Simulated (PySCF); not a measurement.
Al(F)2(OH)(NH3) (AlF2H4NO), SMILES N.[OH][Al]([F])[F] (of its parts, which are bonded in the computed structure), neutral, multiplicity 1. Geometry: PBE-D3(BJ)/def2-SVP. Other conformers were not sampled.

All values below come from PySCF 2.14.0 with PBE-D3(BJ)/def2-SVP.

Harmonic wavenumbers (cm⁻¹): 117, 131, 153, 194, 240, 253, 274, 482, 603, 613, 619, 680, 881, 890, 1150, 1565, 1569, 3383, 3507, 3517, 3834. Rotational constants (GHz): 3.352, 3.214, 3.115; symmetry number 1.

Q: Work out the zero-point energy and the ideal-gas rigid-rotor harmonic-oscillator thermochemistry at 298.15 K and 1 atm.

A: ZPE = ½ Σ hcν = ½ × 24652 cm⁻¹ = 147.45 kJ/mol. H − E(el) = 170.47 kJ/mol. Entropy in J/(mol K): translation 166.06, rotation 111.56, vibration 78.25, total 355.86. G − E(el) = 64.37 kJ/mol. Cp = 114.60 J/(mol K). Modes under 150 cm⁻¹ make the vibrational entropy uncertain.
